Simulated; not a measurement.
A nudged elastic band was laid between two geometries of BrH + H4Si (7 atoms, charge 0, multiplicity 1).

All numbers below come from RKS B3LYP-D4/def2-mTZVP.

```
movable images  : 5
climbing image  : yes
spring          : 5.0 eV/Å²
optimiser       : quadratic models (default)
start path      : through a guess of the saddle point
force threshold : 0.03 eV/Å
iteration limit : 60
end points      : relaxed
```

Image 0:

```xyz
7
Properties=species:S:1:pos:R:3
Si -0.854 -0.680 -0.352
H 0.380 -0.309 0.388
H -0.535 -1.778 -1.292
H -1.879 -1.122 0.620
H -1.336 0.505 -1.097
H 1.669 1.134 0.763
Br 2.556 2.250 0.971
```

Image 6:

```xyz
7
Properties=species:S:1:pos:R:3
Si -0.845 0.190 -0.659
H 1.845 -1.167 1.705
H -0.038 -0.895 -1.251
H -1.372 -0.218 0.658
H -1.951 0.563 -1.564
H 1.885 -0.459 1.482
Br 0.477 1.986 -0.372
```

What changes between the two ends?

Bonds broken: Si1–H2, H6–Br7. Bonds formed: Si1–Br7, H2–H6. BrH + H4Si becomes BrH3Si + H2.

What energy profile does the band end with?

The forces met the threshold. The highest image is number 3 of 0 to 6, 1.81 eV above the first end and 2.51 eV above the last; the last end lies 0.70 eV below the first. Neighbouring images differ by up to 1.7 eV, so the band resolves the path poorly. A vibrational analysis at the climbing image gives 2 clearly imaginary modes (1110i, 172i cm⁻¹): a point of higher order, so a lower path passes nearby. The orbitals stay closed-shell, which can raise the energy where a bond breaks towards radicals; this wasn't checked here.

```json
{"image": "0", "path coordinate (Å)": "0.00", "energy (eV)": "0.00", "Si1–H2 (Å)": "1.49", "H6–Br7 (Å)": "1.44", "Si1–Br7 (Å)": "4.69"}
{"image": "1", "path coordinate (Å)": "0.89", "energy (eV)": "0.01", "Si1–H2 (Å)": "1.49", "H6–Br7 (Å)": "1.44", "Si1–Br7 (Å)": "4.22"}
{"image": "2", "path coordinate (Å)": "1.78", "energy (eV)": "0.41", "Si1–H2 (Å)": "1.50", "H6–Br7 (Å)": "1.47", "Si1–Br7 (Å)": "3.46"}
{"image": "3", "path coordinate (Å)": "2.67", "energy (eV)": "1.81", "Si1–H2 (Å)": "1.70", "H6–Br7 (Å)": "1.82", "Si1–Br7 (Å)": "2.86"}
{"image": "4", "path coordinate (Å)": "3.58", "energy (eV)": "0.14", "Si1–H2 (Å)": "2.25", "H6–Br7 (Å)": "2.23", "Si1–Br7 (Å)": "2.36"}
{"image": "5", "path coordinate (Å)": "4.49", "energy (eV)": "-0.63", "Si1–H2 (Å)": "2.98", "H6–Br7 (Å)": "2.82", "Si1–Br7 (Å)": "2.25"}
{"image": "6", "path coordinate (Å)": "5.40", "energy (eV)": "-0.70", "Si1–H2 (Å)": "3.83", "H6–Br7 (Å)": "3.38", "Si1–Br7 (Å)": "2.25"}
```

What is the geometry of the highest image?


```xyz
7
Properties=species:S:1:pos:R:3
Si -0.511 -0.257 -0.263
H 0.771 -0.658 0.783
H -0.067 -1.341 -1.161
H -1.447 -0.670 0.800
H -1.137 0.808 -1.063
H 1.106 0.192 0.707
Br 1.285 1.927 0.197
```

Time of the run: 110 s on 2 threads of Arm Neoverse N1, with other jobs on the host, peak memory 0.15 GiB.
